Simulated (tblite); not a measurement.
Compound: C5H3FNO (doublet state).
SMILES: `N#CC1=C(F)OC[CH]1`

Computed values, GFN2-xTB/tblite, gas phase, harmonic and unscaled. This tight-binding method is rough: wavenumbers can miss measured ones by several per cent, in bad cases by 10 to 20. Open shells enter through the occupations alone, without spin polarisation, and single modes of such species can be off by tens of per cent.

Harmonic wavenumbers (cm⁻¹): 129.4, 141.9, 205.4, 297.8, 357.8, 445.0, 499.1, 535.5, 565.8, 577.2, 671.7, 793.4, 932.3, 963.8, 1051.9, 1095.4, 1102.4, 1168.5, 1268.9, 1316.6, 1406.8, 1443.0, 1558.2, 2387.9, 2817.8, 2871.3, 3212.1.

A = 3590, B = 1868, C = 1238 MHz; mass 112.020 u (most abundant isotopes); point group Cs, symmetry number 1; spin multiplicity 2.

**Question.** What is the zero-point energy?

**Answer.** Half the sum of the wavenumbers: 14908 cm⁻¹ = 42.62 kcal/mol.

**Question.** What is S at 298.15 K and 1 bar for an ideal gas of classical rigid rotors and harmonic oscillators?

**Answer.** Translation 40.08, rotation 28.05, vibration 14.56, spin (R ln 2) 1.38: S = 84.1 cal/(mol K).

**Question.** And Cp and H(298.15 K) − H(0)?

**Answer.** Cp = 26.93 cal/(mol K), of which vibrations give 18.98 (their classical limit is 27 R = 53.7); H(298.15 K) − H(0) = 4.97 kcal/mol without the zero-point energy, 2.60 from vibrations.

**Question.** How do the functions run with temperature in this model?

**Answer.** 
```tsv
T (K)	S (cal/(mol K))	Cp (cal/(mol K))	H − H(0) (kcal/mol)	G − H(0) (kcal/mol)	ln q(vib)
100	63.4	13.1	0.98	-5.36	0.38
200	74.7	20.3	2.65	-12.29	1.55
300	84.2	27.0	5.02	-20.25	2.96
500	100.7	37.6	11.56	-38.79	6.00
800	120.6	46.7	24.34	-72.11	10.43
1000	131.4	50.3	34.06	-97.33	13.16
```

q(vib) and H(0) count from the zero-point level.

**Question.** Blend soft modes into free rotors: weight 1/[1 + (100 cm⁻¹/ν̃)⁴] for the oscillator and the rest for a rotor with moment μB/(μ + B), μ = h/(8π²ν), B = 10⁻⁴⁴ kg m². What vibrational entropy results?

**Answer.** 14.43 cal/(mol K) in place of 14.56, which changes −T·S at 298.15 K by +0.04 kcal/mol.

**Question.** Which modes carry the vibrational entropy at 298.15 K?

**Answer.** 129.4 cm⁻¹: 2.95; 141.9 cm⁻¹: 2.78; 205.4 cm⁻¹: 2.08; 297.8 cm⁻¹: 1.43; 357.8 cm⁻¹: 1.13; 445.0 cm⁻¹: 0.81 cal/(mol K); the other 21 give 3.37 together.

Hindered rotation and anharmonicity are outside this model.

Timing: the GFN2-xTB harmonic vibrations run behind this (11 atoms in its input) took 0.26 s of wall time on one thread of Arm Neoverse V1, with a peak memory of 0.17 GiB. The host was shared with other jobs, which can slow a run.
